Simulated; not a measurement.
Reactions of CH₇OSbSi (`[OH][SbH][CH2][SiH3]`).

Calculated with an electronic-structure code (gas phase, PBE0-D4/def2-TZVP geometries, no zero-point term in ΔE). CBS: MP2 limit from def2 TZ/QZ plus the TZ coupled-cluster correction, frozen cores. DFT in def2-TZVPP. def2 core potentials past Kr. For Br, Ge, I, Sb, Te outer-core shells are correlated without core-valence functions, which leaves a few kJ/mol of doubt a bond. Scalar relativity is left out up to krypton. One conformer a species, not always the lowest.

```csv
reaction,CCSD(T)/CBS(def2) (kcal/mol)
`[OH][SbH][CH2][SiH3]` + `CN[SiH2]F` → `CN([SiH3])[SiH2]F` + `[CH3][SbH][OH]`,-10.6
`[OH][SbH][CH2][SiH3]` + `CI` → `[SiH3]CI` + `[CH3][SbH][OH]`,?
`[OH][SbH][CH2][SiH3]` + `C[CH2][AlH][TeH]` → `C[CH2][SbH][OH]` + `[SiH3][CH2][AlH][TeH]`,-3.0
`[OH][SbH][CH2][SiH3]` + `C[O][GeH2][OH]` → `[OH][GeH2][O][SiH3]` + `C[CH2][SbH][OH]`,-35.7
`[OH][SbH][CH2][SiH3]` + `CNBO` → `OBN[SiH3]` + `C[CH2][SbH][OH]`,-16.2
`[OH][SbH][CH2][SiH3]` + `Br[SiH]1CC1` → `[OH][SbH][Br]` + `[SiH3]C[SiH]1CC1`,?
`[OH][SbH][CH2][SiH3]` + `CNC(C)N` → `CNC(N)[SiH3]` + `C[CH2][SbH][OH]`,?
`[OH][SbH][CH2][SiH3]` + `OCS` → `OCS[SiH3]` + `[CH3][SbH][OH]`,-13.1
`[OH][SbH][CH2][SiH3]` + `CC[Si]O` → `CC[Si]O[SiH3]` + `[CH3][SbH][OH]`,-20.7
`[OH][SbH][CH2][SiH3]` + `O[SiH2]O` → `O[SiH2]OC[SiH3]` + `[OH][SbH2]`,29.7
```

Task: Fill in the missing values. (Best estimate.)

Result: Computed: `[OH][SbH][CH2][SiH3]` + `CI` → `[SiH3]CI` + `[CH3][SbH][OH]`: +1.9 kcal/mol; `[OH][SbH][CH2][SiH3]` + `Br[SiH]1CC1` → `[OH][SbH][Br]` + `[SiH3]C[SiH]1CC1`: -3.8 kcal/mol; `[OH][SbH][CH2][SiH3]` + `CNC(C)N` → `CNC(N)[SiH3]` + `C[CH2][SbH][OH]`: +12.2 kcal/mol.

Largest T1 diagnostic: 0.014, for `[OH][SbH2]`.

Wall-clock times of runs on species here (5 to 15 atoms): PBE0-D4/def2-TZVPP single point (25 runs), 0.6 to 6 s each on 2 to 4 threads; CCSD(T)/def2-TZVPP single point (25 runs), 5.5 s to 22 min each on 2 to 4 threads, plus one NVIDIA H100 GPU for one of the runs. They ran on various AMD EPYC, Arm Neoverse and Intel Xeon processors (where recorded). Some hosts and some GPUs were shared with other jobs. The program was a development build.
